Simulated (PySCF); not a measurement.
C2H5Zn (SMILES C[CH2][Zn]), doublet, geometry from GFN2-xTB (such geometries of metal compounds can be far from the true shape) (the spin is typed, not shown lowest).

Here is a job for PySCF.
```python
from pyscf import gto, scf, dft, solvent

mol = gto.Mole()
mol.atom = '''
    Zn    0.436159    0.704967    0.497403
    C    -0.022510   -1.218253   -0.526155
    C    -1.406435   -1.164168   -1.134267
    H     0.051036   -2.010322    0.218548
    H     0.739031   -1.371355   -1.290342
    H    -1.483721   -0.366389   -1.873445
    H    -2.168552   -1.002417   -0.371494
    H    -1.648897   -2.104011   -1.642814
'''
mol.basis = '6-31g*'
mol.charge = 0
mol.spin = 1
mol.verbose = 4
mol.build()

mf = dft.UKS(mol)
mf.xc = 'pbe0'
mf = mf.PCM()
mf.with_solvent.method = 'IEF-PCM'
mf.with_solvent.eps = 46.826
mf.kernel()
```

Estimate the dipole moment that PySCF with PBE0/6-31G*, IEF-PCM(dimethylsulfoxide) returns for this input.

0.59 D

Give the nuclear repulsion energy at the level PBE0/6-31G*, IEF-PCM(dimethylsulfoxide).

135.6837 Eh

What number of basis functions does PBE0/6-31G*, IEF-PCM(dimethylsulfoxide) give?

72

What total energy does PBE0/6-31G*, IEF-PCM(dimethylsulfoxide) give?

-1857.8791 Eh

Give the <S^2> at the level PBE0/6-31G*, IEF-PCM(dimethylsulfoxide).

0.759

What Mulliken (on the basis functions themselves) charges in atom order does PBE0/6-31G*, IEF-PCM(dimethylsulfoxide) give?

Zn1 0.28, C2 -0.59, C3 -0.53, H4 0.16, H5 0.16, H6 0.18, H7 0.18, H8 0.16

These values belong to the state on which the SCF converged, which isn't shown to be the lowest.
